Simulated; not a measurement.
# A rate constant, worked out

An elementary step of SiNH4Cl3, singlet (SiHCl₃ ([Cl][SiH]([Cl])[Cl]) + NH₃ → SiNH₂Cl₃ ([NH2][Si]([Cl])([Cl])[Cl]) + H₂; Si–H, H–N broken or loosened, Si–N, H–H formed or tightened). The start structure is the complex of the reactants, bound by 0.16 eV, and the electronic barrier above it is 1.918 eV by CCSD(T) at an estimated basis limit (MP2 extrapolated from triple and quadruple zeta, plus CCSD(T) − MP2 in triple zeta). Program: an electronic-structure code. Basis: def2-TZVPP and def2-QZVPP. Cores are frozen in the correlated methods. Extrapolation: Hartree–Fock as exp(−7.88 √X), correlation as X^−2.97. Harmonic wavenumbers at PBE0-D4/def2-TZVP, in cm⁻¹:

Start: 102, 176, 178, 193, 228, 248, 255, 465, 483, 536, 606, 643, 750, 1041, 1222, 1642, 1650, 2257, 3476, 3608, 3611.

Saddle: 1471i, 97, 106, 162, 222, 242, 311, 421, 494, 592, 724, 744, 833, 916, 924, 1500, 1515, 1758, 1870, 3505, 3609.

(1) Work out the transition-state-theory rate constant at 300 K from these numbers alone (harmonic vibrations; rotation, path degeneracy and anharmonicity left out), and the Wigner tunnelling factor. Use 1 cm⁻¹ = 1.2398 × 10⁻⁴ eV and k_B = 8.617 × 10⁻⁵ eV/K.

No T1 diagnostic of these runs exceeds 0.010.

Results:

(1) Zero-point energies, half the sums: start 23370/2 cm⁻¹ = 1.4488 eV; saddle, real modes only, 20545/2 cm⁻¹ = 1.2736 eV.
Barrier with zero-point energy: 1.918 + 1.2736 − 1.4488 = 1.7428 eV.
k_BT = 0.02585 eV, so the barrier is 67.41 k_BT.
Vibrational partition functions from the zero-point level, ln q = −Σ ln(1 − exp(−hν/k_BT)): start 4.129, saddle 3.984.
k = (k_BT/h) exp(ln q‡ − ln q) exp(−E0/k_BT), with log₁₀(k_BT/h in s⁻¹) = 12.80: log₁₀ k = 12.80 + (-0.145 − 67.41)/2.3026 = -16.54, so k ≈ 3 × 10^(-17) s⁻¹.
Wigner factor: 1 + (hν‡/k_BT)²/24 = 1 + (7.05)²/24 = 3.07, too large for this simple formula to be trusted. A change of 1 kcal/mol (0.043 eV) in the barrier would change k by a factor of 5.4 at this temperature.

Labels in which every atom is bracketed show which atoms are joined, not bond orders.

For scale, one of the runs: CCSD(T)/def2-TZVPP, 255 basis functions, launched by `dft run in.yaml --threads 8 --pin off --events-out ev --progress --plain --max-ram 19148MiB`. Hardware: 8 CPU threads of an Intel Xeon, shared host. Wall time 120 s; peak host memory 5.2 GiB.
